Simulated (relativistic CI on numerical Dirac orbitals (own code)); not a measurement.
## Mt XIII: sensitivity of the levels to the model

Base calculation: Dirac-Coulomb-Breit CI, separate exchange-only KLI orbitals for each configuration, model QED, unscaled Slater integrals.

Configuration list (outside the closed core [Xe] 4f14): 5d¹⁰5f¹¹6s²6p⁶, 5d¹⁰5f¹³6s²6p⁴, 5d¹⁰5f¹²6s²6p⁵, 5d¹⁰5f¹¹6s²6p⁵6d, 5d¹⁰5f¹³6p⁶, 5d¹⁰5f¹³6s6p⁵, 5d¹⁰5f¹²6s6p⁶, 5d¹⁰5f¹²6s²6p⁴6d, 5d¹⁰5f¹¹6s²6p⁵6f, 5d¹⁰5f¹²6s²6p⁴7s, 5d¹⁰5f¹¹6s6p⁶6d, 5d¹⁰5f¹¹6s²6p⁵7s, 5d¹⁰5f¹²6s²6p⁴7p, 5d¹⁰5f¹⁰6s²6p⁶7s, 5d⁹5f¹²6s²6p⁶, 5d¹⁰5f⁹6s²6p⁶7s², 5d¹⁰5f¹²6p⁶7s. Levels of other configurations are missing.

Variants: (1) configuration mixing switched off. Shifts of the energy above 5d¹⁰5f¹³6s²6p⁴ ²G°9/2, in cm⁻¹, for the lowest level and the first level of each name with at least 55 % of one term (blank where a level changes its place among those of its configuration and J or its character, or is not in the variant):

```csv
Level,Base,Δ(1)
5d¹⁰5f¹³6s²6p⁴ ²G°9/2,0,0
5d¹⁰5f¹³6s²6p⁴ ⁴G°11/2,723,-364
5d¹⁰5f¹³6s²6p⁴ ²D°3/2,5747,-172
5d¹⁰5f¹³6s²6p⁴ ⁴D°1/2,46165,-17
5d¹⁰5f¹²6s²6p⁵ ⁴H°13/2,160630,+170
5d¹⁰5f¹²6s²6p⁵ ⁴I°15/2,162865,-28
5d¹⁰5f¹²6s²6p⁵ ²P°1/2,183140,+256
5d¹⁰5f¹²6s²6p⁵ ⁴I°13/2,206119,+171
5d¹⁰5f¹²6s²6p⁵ ²I°13/2,227143,+635
5d¹⁰5f¹²6s²6p⁵ ²I°11/2,229220,+787
5d¹⁰5f¹²6s²6p⁵ ²K°15/2,244454,+233
5d¹⁰5f¹²6s²6p⁵ ⁴G°5/2,252601,+1224
5d¹⁰5f¹²6s²6p⁵ ²H°9/2,255073,+1354
5d¹⁰5f¹¹6s²6p⁶ ⁴I°15/2,342031,-608
```

At this charge transitions that keep the count of f electrons are usually good to a few per cent. Levels and lines within the n = 5 or 6 shells can be off by up to 10 % or somewhat more, and those that change n by about 2 %, since core polarisation is missing. Levels that differ in their count of f electrons can be misplaced by several ten thousand cm⁻¹, since the correlation energy of f electrons is missing or only estimated; rates across such gaps can be off by orders of magnitude. The computed lowest level isn't the tabulated ground level, which NIST ASD gives as 5f11 4I°15/2; for such ions that label comes from theory and may be the wrong one.

Ionisation energy from one configuration of each of the two ions, the ground ones as tabulated or assumed: base 260.071 eV. The NIST ASD value (theoretical) is 257 ± 3 eV.

LS names give the leading component of a level, which can be under half, so a name can repeat, a term be missing and a line seem to break the LS rules.

Time and hardware: two timed runs behind this needed 12 s of wall time each, on one thread (processor not recorded).
